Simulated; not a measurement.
A nudged elastic band was laid between two geometries of BCl2HO + H4Si (10 atoms, charge 0, multiplicity 1).

The calculation used RKS B3LYP-D4/cc-pVDZ.

```
movable images  : 5
climbing image  : yes
spring          : 5.0 eV/Å²
optimiser       : quadratic models (default)
start path      : through a guess of the saddle point
force threshold : 0.05 eV/Å
iteration limit : 60
end points      : relaxed
```

Image 0:

```xyz
10
Properties=species:S:1:pos:R:3
B -0.143 -0.716 0.008
O -0.222 -1.324 1.205
H -1.098 -1.243 1.609
Cl 1.396 -0.744 -0.854
Cl -1.549 0.106 -0.714
Si 0.640 2.883 1.145
H 1.883 3.489 1.711
H 0.797 2.684 -0.325
H -0.522 3.786 1.411
H 0.392 1.565 1.806
```

Image 6:

```xyz
10
Properties=species:S:1:pos:R:3
B 0.106 0.447 0.042
O -0.192 -0.416 1.528
H -0.941 -0.009 2.001
Cl 1.588 -0.432 -0.574
Cl -1.446 0.126 -0.869
Si 0.410 2.392 0.570
H 1.582 2.520 1.505
H 0.660 3.260 -0.621
H -0.782 2.936 1.311
H 0.587 -0.340 2.109
```

(1) Which bonds break or form, and what moves?

(2) What energy profile does the band end with?

(3) What is the geometry of the highest image?

## Answers

(1) Bonds broken: Si6–H10. Bonds formed: B1–Si6, O2–H10. BCl2HO + H4Si becomes BCl2H5OSi.

(2) The run converged. The highest image is number 3 of 0 to 6, 2.46 eV above the first end and 1.14 eV above the last; the last end lies 1.32 eV above the first. Neighbouring images differ by up to 1.9 eV, so the band resolves the path poorly. A vibrational analysis at the climbing image gives one clearly imaginary mode, 1404i cm⁻¹: a first-order saddle point. The orbitals stay closed-shell, which can raise the energy where a bond breaks towards radicals; this wasn't checked here.

| image | path coordinate (Å) | energy (eV) | Si6–H10 (Å) | B1–Si6 (Å) | O2–H10 (Å) |
| --- | --- | --- | --- | --- | --- |
| 0 | 0.00 | 0.00 | 1.49 | 3.85 | 3.01 |
| 1 | 0.85 | 0.06 | 1.49 | 3.48 | 2.50 |
| 2 | 1.69 | 0.59 | 1.50 | 2.89 | 2.01 |
| 3 | 2.54 | 2.46 | 1.90 | 2.26 | 1.25 |
| 4 | 3.28 | 1.48 | 2.51 | 2.06 | 0.97 |
| 5 | 4.02 | 1.33 | 2.95 | 2.04 | 0.97 |
| 6 | 4.76 | 1.32 | 3.14 | 2.04 | 0.97 |

(3) 
```xyz
10
Properties=species:S:1:pos:R:3
B 0.104 0.210 0.238
O -0.093 -0.529 1.599
H -1.044 -0.709 1.714
Cl 1.601 -0.350 -0.597
Cl -1.448 0.249 -0.719
Si 0.521 2.364 0.790
H 1.809 2.594 1.516
H 0.634 2.838 -0.618
H -0.586 3.108 1.475
H 0.076 0.708 1.605
```

Run time: 2.9 min on 2 threads of Intel(R) Xeon(R) 6975P-C (Granite Rapids), with other jobs on the host, peak memory 0.28 GiB.
